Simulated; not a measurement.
Results of a calculation; reference values are marked as such.
Charge is removed step by step from the 4s down level of U60+, starting from [Ar] 3d10 4s(up 1, down 1) 4p2. Code: a radial shooting solver on a logarithmic mesh with Libxc functionals. Model: scalar-relativistic Kohn-Sham, PBE, spin-polarised, spherical densities, finite nucleus; open shells are filled with parallel spins first (spin-orbit coupling, left out, can overturn this in heavy ions); Fermi nuclear charge, rms radius 5.8571 fm.

| removed (e) | E - E(0) (eV) | eigenvalue (eV) | E minus straight line (eV) |
|---|---|---|---|
| 0 | 0.000 | -4336.3 | 0.000 |
| 0.1 | 433.74 | -4343.7 | -3.399 |
| 0.2 | 868.23 | -4351.2 | -6.047 |
| 0.3 | 1303.5 | -4358.8 | -7.944 |
| 0.4 | 1739.5 | -4366.3 | -9.088 |
| 0.5 | 2176.2 | -4373.9 | -9.474 |
| 0.6 | 2613.7 | -4381.5 | -9.100 |
| 0.7 | 3052.0 | -4389.1 | -7.961 |
| 0.8 | 3491.1 | -4396.8 | -6.054 |
| 0.9 | 3930.9 | -4404.3 | -3.387 |
| 1 | 4371.4 | -4410.9 | 0.000 |

Removing the whole electron costs 4371.4 eV by Delta-SCF, against 4336.3 eV from minus the eigenvalue at the starting occupation. Slater's transition state (half an electron removed) gives 4373.9 eV. Integrating minus the eigenvalue over the occupation (Janak's theorem) gives 4373.9 eV. In this scalar-relativistic scheme the density is built from large components alone, so the theorem holds only approximately. The mean slope of the eigenvalue, de/dn, is 74.6 eV per electron.

Cost: 11 timed runs behind this took 0.17 to 0.23 s of wall time each (median 0.19 s), on one thread (processor not recorded).
